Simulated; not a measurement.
C2H5, charge +1, singlet, at a GFN2-xTB geometry (a state made from the parent by changing its charge). Base run: HF/STO-3G run with an electronic-structure code.

Input for the program:
Input:
```yaml
crystal:
  periodic: [false, false, false]
  atoms:
    - {symbol: C, position_ang: [0.73149949, -0.11379721, -0.00501534]}
    - {symbol: C, position_ang: [-0.63067040, 0.14198877, -0.00022929]}
    - {symbol: H, position_ang: [1.47429024, 0.67438726, -0.10389260]}
    - {symbol: H, position_ang: [1.12056285, -1.12450943, 0.09092181]}
    - {symbol: H, position_ang: [-1.11179911, -0.36768008, 0.86634101]}
    - {symbol: H, position_ang: [-0.93972155, 1.18105279, -0.10094890]}
    - {symbol: H, position_ang: [-1.14830696, -0.53239995, -0.72095357]}
basis:
  gaussian:
    orbitals: STO-3G
hamiltonian:
  xc: hf
total_charge: 1
```

Variants of this job, named by their change:

```
change                                                          ΔE vs base (mEh)
--------------------------------------------------------------  ----------------
base                                                                       0.000
fitting.mean_field = def2-universal-JKFIT                                    ___
lower_state_search = light                                                 0.000
forces = on                                                                0.000
fitting.mean_field = cc-pVTZ-JKFIT                                        -0.009
lower_state_search = full                                                  0.000
point_charge = charge:0.5 position_ang:1.3674, 3.9856, 1.9933             55.306
point_charge = charge:-1.0 position_ang:0.2818, 1.8574, 4.2963            -109.5
accuracy = high                                                           -0.004
nuclear_model = gaussian                                                   0.004
lower_state_search = off                                                   0.000
```

**Question.** Some entries are withheld; supply them.

**Answer.** 
- fitting.mean_field = def2-universal-JKFIT, ΔE vs base (mEh): -0.268
